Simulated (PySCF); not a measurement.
Spectrum to structure. Method used: TDDFT PBE0/def2-SVPD, vertical, gas phase, core orbitals frozen in the response (PySCF 2.14.0, density-fitted response routines). Geometries: GFN2-xTB, one conformer each.

```
state  λ (nm)       f
   S1   211.7  0.0045
   S2   188.7   0.211
   S3   180.1  0.0054
   S4   177.7  0.0001
   S5   173.8  0.0094
   S6   172.1   0.011
   S7   171.4  0.0079
   S8   169.2  0.0084
```

Orbital energies (eV): HOMO-3 -8.89, HOMO-2 -8.81, HOMO-1 -8.07, HOMO -7.84, LUMO -0.52, LUMO+1 0.13, LUMO+2 0.36.

Problem. Which structure fits? All have the formula C3H9N3Si2.
A. `C=N[Si@@](C)(N)[SiH2]C#N`
B. `[SiH3]C[SiH2]c1ncn[nH]1`
C. `C=CN([SiH3])[Si@H](N)C#N`

Solution. B. Its S1, at 5.86 eV, is the highest among the candidates; the nearest of the others has S1 at 4.98 eV. S1 is HOMO-1→LUMO (96%). Löwdin shares by element: HOMO nitrogen 44% or more, carbon 38% or more (atoms not listed hold the other 19%); LUMO nitrogen 31% or more, carbon 22% or more, silicon 13% or more (atoms not listed hold the other 33%). At the same level the other candidates give, for their lowest levels:
- `C=N[Si@@](C)(N)[SiH2]C#N`: 311 nm (f 0.001); 234 nm (f 0.015); 222 nm (f 0.020); 213 nm (f 0.063); 202 nm (f 0.127); T1 3.39 eV; HOMO -7.02, LUMO -1.09 eV
- `C=CN([SiH3])[Si@H](N)C#N`: 249 nm (f 0.007); 236 nm (f 0.028); 218 nm (f 0.038); 202 nm (f 0.094); 199 nm (f 0.010); T1 4.16 eV; HOMO -6.65, LUMO -0.66 eV

Conformer computed: `[SiH3:1][CH2:2][SiH2:3][c:4]1[n:5][cH:6][n:7][nH:8]1`: Si1–C2–Si3–C4 -63°, C2–Si3–C4–N5 -18°.
Triplets come from the Tamm–Dancoff approximation.

Time and hardware: 3 timed runs behind this (TDDFT PBE0/def2-SVPD; inputs of 17 atoms) took 93 s to 2.1 min of wall time each, on one thread of Arm Neoverse N1 or Intel Xeon at 2.5 GHz. The hosts were shared with other jobs.
